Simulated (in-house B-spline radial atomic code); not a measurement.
Ra²⁺. Computed with a B-spline radial atomic code. Model: all-electron spherical atom, spin shells full or empty, radial basis limit, no spin-orbit coupling, Breit or QED, empty-state partial waves extrapolated as (l+1/2)^-4, RPA, G0W0 and static COHSEX of the highest shell as one setting changes (uncorrelated shells keep exact exchange).

Empty levels are discrete states of a finite basis, so the steps are uneven.

Without the two-electron picture change, core correlation of heavy ions comes too large.

Given: element Ra; charge 2; filled core Xe; hamiltonian one-electron scalar X2C; mean-field start r2SCAN; highest l of empty states 9; nuclear rms radius 5.7211 fm; lowest nl shells left uncorrelated 11; highest mean-field shell 6p; box radius 17.55 bohr.

Shell: 4f 7 7, 5d 5 5, 6s 1 1, 6p 3 3 (electrons up and down).

```tsv
highest empty level kept (hartree)	RPA correlation energy (hartree)	G0W0 level (eV)	G0W0 minus most complete (meV)	COHSEX level (eV)	linearised minus solved G0W0 (meV)
3	-0.69728	-33.486	619.3	-34.927	-16.3
6	-0.93896	-33.759	346.5	-35.595	-18.4
10.5	-1.1205	-33.935	170.4	-36.038	-20.1
18	?	?	?	?	?
30	-1.3074	-34.061	43.8	-36.371	-21.3
54	-1.3815	-34.084	20.9	-36.445	-21.6
90	-1.4152	-34.097	7.7	-36.49	-21.7
180	?	?	?	?	?
360	-1.4294	-34.105	0.6	-36.514	-21.8
750	-1.4303	-34.105	0.2	-36.516	-21.8
1800	-1.4306	-34.105	0	-36.517	-21.8
6000	-1.4306	-34.105	0	-36.517	-21.8
```

Task: What follows for highest empty level kept = 180?

Result: RPA correlation energy -1.4265 hartree; G0W0 level -34.103 eV; G0W0 minus most complete 2 meV; COHSEX level -36.508 eV; linearised minus solved G0W0 -21.7 meV.

Task: What follows for highest empty level kept = 18?

Result: RPA correlation energy -1.2176 hartree; G0W0 level -34.011 eV; G0W0 minus most complete 94.7 meV; COHSEX level -36.234 eV; linearised minus solved G0W0 -20.8 meV.

Cost: 12 timed runs behind this needed 0.8 to 1.7 s of wall time each (median 1 s), on one thread of Arm Neoverse V2. The hosts were shared, so the times are rough.
